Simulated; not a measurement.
Results of a calculation; reference values are marked as such.
Exchange energies: the exact (Fock) value of the Kohn-Sham orbitals and density-functional approximations, as 100 (|E| - |E exact|)/|E exact|, negative where the magnitude is too small. Species: Lu+ [Xe] 4f14 6s2; Sc3+ [Ar]; Mg8+ [He] 2s2; Hs2+ [Rn] 5f14 6d5 7s1. Code: a radial shooting solver on a logarithmic mesh with Libxc functionals. Model: non-relativistic Kohn-Sham, LDA (Slater exchange, Perdew-Wang correlation), spin-polarised, spherical densities, point nucleus. Every spin shell is full or empty, so the densities are truly spherical. Functionals are evaluated on that one density, not self-consistently.

\begin{tabular}{lrrrr}
functional & Lu+ & Sc3+ & Mg8+ & Hs2+ \\ \hline
exact (hartree) & -282.176 & -37.2539 & -9.19671 & -560.888 \\
LDA & -3.80 & -7.33 & -12.55 & -3.32 \\
B88 & +0.31 & -0.01 & -0.11 & +0.04 \\
PBE & -0.11 & -0.55 & -0.91 & -0.34 \\
PBEsol & -1.66 & -3.27 & -5.16 & -1.60 \\
revPBE & -0.02 & -0.20 & +0.26 & -0.27 \\
PW91 & +0.29 & -0.12 & -0.59 & +0.02 \\
PW86 & -0.09 & +0.35 & +0.76 & -0.50 \\
WC & -0.42 & -1.45 & -2.93 & -0.56 \\
EV93 & -0.23 & +0.78 & +4.44 & -0.59 \\
revTPSS & -0.69 & -0.58 & +0.32 & -0.89 \\
SCAN & +0.25 & +0.30 & -0.41 & -0.04 \\
MVS & +0.21 & -0.18 & -0.71 & +0.02 \\
\end{tabular}

Timing: 4 timed runs behind this needed 0.13 to 0.47 s of wall time each, on one thread (processor not recorded).
